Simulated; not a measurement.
Al III, 11 electrons, occupied as [Ne] 3s1.

Calculated with a radial shooting solver on a logarithmic mesh with Libxc functionals: Dirac Kohn-Sham, PBE, spin-unpolarised, spherical densities, point nucleus.

Energy parts (hartree):
| part | energy |
|---|---|
| total | -241.76667 |
| kinetic | 242.33133 |
| electron-nucleus | -570.24479 |
| Hartree | 104.12648 |
| exchange-correlation | -17.97969 |

Orbitals (lengths in bohr, moments of r in powers of bohr; <r^-3> diverges for s and p1/2):
| orbital | occ. | eigenvalue (hartree) | <r^-3> |
|---|---|---|---|
| 1s1/2 | 2 | -56.30714 | - |
| 2s1/2 | 2 | -4.73182 | - |
| 2p1/2 | 2 | -3.32760 | - |
| 2p3/2 | 4 | -3.31129 | 35.72 |
| 3s1/2 | 1 | -0.87269 | - |

The highest occupied level is 3s1/2 at -23.747 eV. Summed over all electrons, <r^2> = 9.290 bohr^2, which gives a Langevin (diamagnetic) susceptibility term of -7.36 x 10^-6 cm^3/mol. The density falls to 0.001 e/bohr^3 at r = 3.38 bohr. For comparison, the ionisation energy in NIST's Atomic Spectra Database is 28.448 eV (measured). In exact Kohn-Sham theory the highest level is minus the ionisation energy, but local and semilocal functionals leave it too shallow, through self-interaction and a potential that decays too fast; potentials with the right tail come closer.

Beside tabulated values, note that spin-unpolarised runs miss the spin-polarisation part of the exchange energy of open shells.

The run behind this took 0.08 s of wall time on one thread (processor not recorded).
